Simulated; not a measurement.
Reactions of CH5AlClGa (`[CH3][Al]([Cl])[GaH2]`).

Program: an electronic-structure code. Geometries: PBE0-D4/def2-TZVP. ΔE: electronic, gas phase. CCSD(T)/CBS is the MP2 limit (def2-TZVPP, def2-QZVPP) plus CCSD(T) − MP2 in def2-TZVPP, frozen cores. This one scheme is used for every species. Double bonds are as drawn, so ΔE can hold a change between cis and trans. Functionals use def2-TZVPP. def2 core potentials past Kr. For Ga, I outer-core shells are correlated without core-valence functions, which leaves a few kJ/mol of doubt a bond. Scalar relativity is left out up to krypton. Each species was taken in one conformer, which may not be the lowest. Close contacts that the SMILES don't draw, and that count in the energies: Ga···S 2.53 Å in `S[PH][GaH2]`.

| reaction | LDA (SPW92) (kJ/mol) | ωB97M-V (kJ/mol) | CCSD(T)/def2-SVP (kJ/mol) | ωB97X-V (kJ/mol) | CCSD(T)/CBS(def2) (kJ/mol) |
| --- | --- | --- | --- | --- | --- |
| `[CH3][Al]([Cl])[GaH2]` + `C[SiH2]C#N` → `N#C[SiH2][GaH2]` + `[CH3][Al]([CH3])[Cl]` | 6 | 6 | 5 | 7 | 9 |
| `[CH3][Al]([Cl])[GaH2]` + `C[SiH2]BS` → `[CH3][Al]([Cl])[BH]S` + `C[SiH2][GaH2]` | 22 | 19 | 17 | 19 | 19 |
| `[CH3][Al]([Cl])[GaH2]` + `PS` → `S[PH][GaH2]` + `[CH3][AlH][Cl]` | -50 | -38 | -44 | -33 | -40 |
| `[CH3][Al]([Cl])[GaH2]` + `F/C=C(/F)I` → `F/C=[C](/F)[GaH2]` + `[CH3][Al]([Cl])[I]` | -173 | -197 | -208 | -194 | -197 |
| `[CH3][Al]([Cl])[GaH2]` + `N#CO` → `N#C[O][GaH2]` + `[CH3][AlH][Cl]` | -67 | -82 | -90 | -84 | -79 |
| `[CH3][Al]([Cl])[GaH2]` + H–F → `[F][GaH2]` + `[CH3][AlH][Cl]` | -63 | -81 | -97 | -84 | -69 |
| `[CH3][Al]([Cl])[GaH2]` + `[CH3][AlH][O][SiH3]` → `[CH3][AlH][O][SiH2][GaH2]` + `[CH3][AlH][Cl]` | 17 | 19 | 20 | 18 | 22 |
| `[CH3][Al]([Cl])[GaH2]` + `[GaH3]` → `[GaH2][GaH2]` + `[CH3][AlH][Cl]` | -14 | -16 | -16 | -14 | -17 |

Largest T1 diagnostic: 0.015, for `N#C[O][GaH2]`.

Wall-clock times of runs on species here (2 to 13 atoms): PBE0-D4/def2-TZVPP single point (21 runs), 0.15 to 6.5 s each on 2 to 4 threads, plus one NVIDIA H100 GPU for one of the runs; PBE0-D4/def2-TZVP vibrational analysis (21 runs), 1.2 s to 4.2 min each on 2 to 4 threads, plus one NVIDIA H100 GPU for 2 of the runs. They ran on various AMD EPYC, Arm Neoverse and Intel Xeon processors (where recorded). Some hosts and some GPUs were shared, so the times are rough. The program was a development build.
